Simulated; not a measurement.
The cluster Si4C4⁻, relaxed as a doublet with UKS r2SCAN-D4/def2-SVPD, starting from the GFN2-xTB geometry. Force threshold 0.02 eV/Å.

The relaxation made no stability test and no search for a lower SCF solution. The structure comes from a short search, and lower isomers may exist.

Start:

```tsv
atom	x (Å)	y (Å)	z (Å)
Si1	-1.8168	0.0291	0.9565
Si2	2.4647	0.4768	0.0295
Si3	-2.9850	-0.2672	-0.9838
Si4	0.2122	-0.3799	1.8545
C5	0.0654	0.1034	-1.2767
C6	1.9396	-0.0777	1.6955
C7	-1.2056	0.0514	-0.9072
C8	1.3256	0.0639	-1.3684
```

```tsv
step	energy (eV)	largest force component (eV/Å)	SCF passes
1	-35634.4725	1.400	60
2	-35634.7954	0.964	46
3	-35634.9159	0.722	44
4	-35634.9433	0.936	44
5	-35635.0075	0.204	39
6	-35635.0129	0.168	39
7	-35635.0148	0.156	38
8	-35635.0184	0.072	38
9	-35635.0187	0.063	39
10	-35635.0196	0.038	35
11	-35635.0200	0.074	38
12	-35635.0207	0.041	35
13	-35635.0207	0.025	34
14	-35635.0210	0.013	35
15	-35635.0214	0.046	37
16	-35635.0217	0.076	37
17	-35635.0219	0.118	37
18	-35635.0225	0.047	34
19 (rejected)	-35635.0160	0.231	39
20	-35635.0229	0.016	38
21 (rejected)	-35635.0228	0.032	38
22	-35635.0230	0.010	34
```

Force components are those of the run's own axes.

End:

```xyz
8

Si   -1.7131    0.5500    0.8364
Si    2.1505    0.6298    0.1422
Si   -2.8986   -0.5121   -0.8970
Si    0.2493   -0.5007    2.0712
C     0.1098    0.0994   -1.3113
C     1.9002   -0.4302    1.5313
C    -1.1765   -0.0155   -0.9211
C     1.3785    0.1793   -1.4517
```

By distances, no bond broke or formed. The bond that changes most is Si1–Si4, from 2.26 to 2.55 Å (atoms count from 1).

The force fell under the threshold at step 14, but the optimiser went on. No frequencies were taken in this run, so the end may be a saddle point.

Run time 2.7 min (4 threads of Arm Neoverse V2 on a shared host).
